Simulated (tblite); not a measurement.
C₅H₈F₂OSi.
Geometry (GFN2-xTB, Å), atoms numbered from 1 in this order:
```
atom  x, y, z in Å
C1    -1.6093    1.7431   -0.5334
Si2   -0.3568    0.7482    0.4868
C3     1.4504    1.1827    0.2788
C4     2.0771    0.1855   -0.3503
O5     1.4265   -0.9213   -0.7603
C6     0.0449   -0.9309   -0.4033
C7    -0.1991   -2.1348    0.4857
F8    -1.5320   -2.3213    0.6566
F9     0.3120   -1.9449    1.7283
H10   -2.5827    1.2611   -0.5402
H11   -1.2885    1.8639   -1.5647
H12   -1.7370    2.7331   -0.1088
H13   -0.8267    0.5121    1.8522
H14    1.9847    2.0571    0.5972
H15    3.1260    0.1453   -0.6085
H16   -0.5282   -1.0974   -1.3205
H17    0.2317   -3.0694    0.0946
```

Method: GFN2-xTB as coded in tblite; computed harmonic values from a numerical Hessian at the method's own geometry, unscaled. This tight-binding method is rough: wavenumbers can miss measured ones by several per cent, in bad cases by 10 to 20. Modes of hydrogen on silicon can be 10 to 20 % off. One conformer, not necessarily the lowest.

Harmonic wavenumbers (cm⁻¹): 48.0, 63.2, 121.0, 127.6, 143.1, 176.1, 235.4, 351.3, 401.2, 456.8, 519.4, 560.9, 581.7, 643.3, 671.6, 722.0, 752.8, 769.2, 801.4, 835.3, 859.1, 881.2, 954.5, 987.9, 1040.5, 1051.9, 1118.8, 1172.1, 1179.9, 1249.6, 1263.3, 1290.2, 1293.6, 1366.5, 1470.6, 1479.1, 1605.1, 2274.4, 2895.3, 2932.3, 3032.6, 3039.5, 3058.7, 3068.7, 3144.2.

A = 1799, B = 1229, C = 907.7 MHz; mass 150.031 u (most abundant isotopes); point group C1, symmetry number 1.

Q: Zero-point energy?

A: ½Σν̃ = 26345 cm⁻¹ = 75.33 kcal/mol.

Q: What is S at 298.15 K and 1 bar for an ideal gas of classical rigid rotors and harmonic oscillators?

A: Translation 40.95, rotation 29.46, vibration 29.68: S = 100.1 cal/(mol K).

Q: And Cp and H(298.15 K) − H(0)?

A: Cp = 38.65 cal/(mol K), of which vibrations give 30.70 (their classical limit is 45 R = 89.4); H(298.15 K) − H(0) = 6.99 kcal/mol without the zero-point energy, 4.62 from vibrations.

Q: How do the functions run with temperature in this model?

A: 
| T (K) | S (cal/(mol K)) | Cp (cal/(mol K)) | H − H(0) (kcal/mol) | G − H(0) (kcal/mol) | ln q(vib) |
| --- | --- | --- | --- | --- | --- |
| 100 | 70.8 | 19.1 | 1.34 | -5.74 | 1.84 |
| 200 | 86.8 | 28.4 | 3.70 | -13.67 | 4.55 |
| 300 | 100.3 | 38.8 | 7.07 | -23.03 | 7.18 |
| 500 | 124.4 | 55.8 | 16.65 | -45.57 | 12.36 |
| 800 | 154.3 | 70.7 | 35.86 | -87.55 | 19.69 |
| 1000 | 170.7 | 76.8 | 50.64 | -120.09 | 24.16 |

q(vib) and H(0) count from the zero-point level.

Q: What must be added to the electronic energy to get the Gibbs energy at 298.15 K and 1 bar?

A: ZPE + [H(298.15 K) − H(0)] − T·S = 75.33 + 6.99 − 29.84 = 52.48 kcal/mol.

Hindered rotation and anharmonicity are outside this model. Other conformers, if any are populated, would add a mixing term that is left out. The structure is chiral; the term R ln 2 for an equal mix with its mirror image is left out.

Hardware: an AMD EPYC with one thread, no GPU (shared host). Cost: 2.5 s wall. The figure is for the frequency step alone.
